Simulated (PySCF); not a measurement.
Results of a calculation; reference values are marked as such.
**Ge2H4ClO3**

Ge2H4ClO3 is a small molecule (built as: Ge site whose three back bonds go to OGeH3, Cl, H; end group OO), neutral, doublet. The structure, one conformer, was relaxed in the gas phase by PBE0-D3(BJ)/def2-SVP. No frequency run checks that it is a minimum.

SMILES: [O][O][GeH]([Cl])[O][GeH3]

```xyz
10

Ge   -1.488    0.064   -0.461
O     0.031   -0.681   -0.805
Ge    1.574   -0.640    0.138
Cl   -2.282   -0.650    1.393
O    -1.158    1.873   -0.175
O    -0.029    2.026    0.462
H    -2.487   -0.034   -1.606
H     2.403    0.549   -0.362
H     2.237   -1.980   -0.217
H     1.240   -0.553    1.633
```
(Å; atoms numbered from 1)

EPR values by unrestricted B3LYP, IGLO-III on Cl O, def2-TZVP-core on Ge, pcH-1 on H (-core: s and p functions uncontracted, three tight s functions added).

Predict g and the largest hyperfine couplings. Where does the spin sit?

g = 2.0018, 2.0077, 2.0347. The spin sits on O6 (71 %, bonded to 1 O), O5 (30 %, bonded to 1 Ge + 1 O) by Mulliken populations.
```csv
atom,isotope,isotropic (MHz),"dipolar, principal values (MHz)"
O6,17O,-51.1,"-228.0, 112.4, 115.6"
O5,17O,-29.8,"-114.5, 54.4, 60.2"
Ge1,73Ge,7.4,"-0.7, -0.2, 0.9"
H8,1H,2.5,"-2.5, -2.4, 5.0"
H7,1H,-4.5,"-2.3, -2.0, 4.3"
H10,1H,0.0,"-2.1, -2.0, 4.1"
```

How do the isotropic couplings move with BHandHLYP?

O6 -51.1 to -85.2 MHz, O5 -29.8 to -47.0 MHz, Ge1 7.4 to 6.2 MHz, H8 2.5 to 1.8 MHz.

Hyperfine couplings lack scalar relativity, which matters from Cu on.

The 2 runs behind this took 17 min in all, one thread each of Arm Neoverse V2 on a shared host, launched as `OMP_NUM_THREADS=1 python cluster_run.py task.json out`.
